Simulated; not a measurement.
Basis sets compared for Cu(THT)(OtBu) (C₈H₁₇CuOS). Charge 0, multiplicity 1. Geometry PBE-D4/def2-SVP. The program on 2 threads of AMD EPYC 7R13 on a shared host and a share (18 GiB) of an NVIDIA H100 80GB HBM3; times are rough, and most runs start from earlier orbitals.

```xyz
28

Cu   -0.272    0.185    0.149
S    -0.340    1.866    1.506
C     1.246    2.789    1.090
C     2.232    2.514    2.234
C     1.896    1.142    2.831
C     0.389    1.144    3.061
H     0.995    3.861    0.975
H     1.595    2.396    0.117
H     3.277    2.566    1.867
H     2.122    3.293    3.018
H     2.158    0.333    2.116
H     2.448    0.952    3.776
H    -0.058    0.142    3.205
H     0.095    1.799    3.907
O    -0.040   -1.246   -0.914
C    -1.001   -1.653   -1.853
C    -1.219   -0.549   -2.911
C    -0.454   -2.924   -2.534
C    -2.341   -1.972   -1.156
H    -1.927   -0.849   -3.713
H    -1.618    0.364   -2.417
H    -0.248   -0.284   -3.376
H     0.520   -2.699   -3.014
H    -1.147   -3.322   -3.304
H    -0.281   -3.710   -1.771
H    -2.736   -1.052   -0.671
H    -2.176   -2.729   -0.362
H    -3.114   -2.355   -1.857
```

Single mean-field runs in def2-TZVP are fitted with def2-universal-jkfit.

Binding counts from free atoms (Cu doublet, S triplet, C triplet, H doublet, O triplet) in the same basis, without a counterpoise term.

```json
{"level": "PBE-D4/def2-SVP", "functions": "260", "energy (Eh)": "-2427.5072", "HOMO (eV)": "-3.90", "LUMO (eV)": "-1.18", "binding per atom (eV)": "4.21", "wall time": "2.3 s"}
{"level": "PBE0-D4/def2-SVP", "functions": "260", "energy (Eh)": "-2427.5971", "HOMO (eV)": "-5.25", "LUMO (eV)": "-0.27", "binding per atom (eV)": "4.14", "wall time": "2.3 s"}
```

Q: Estimate the rows for PBE-D4/def2-TZVP, PBE0-D4/def2-TZVP (with forces).

A: 
| level | functions | energy (Eh) | HOMO (eV) | LUMO (eV) | binding per atom (eV) | wall time |
| --- | --- | --- | --- | --- | --- | --- |
| PBE-D4/def2-TZVP | 463 | -2428.3289 | -4.26 | -1.50 | 4.15 | 2.3 s |
| PBE0-D4/def2-TZVP (with forces) | 463 | -2428.3990 | -5.56 | -0.60 | 4.08 | 3.1 s |
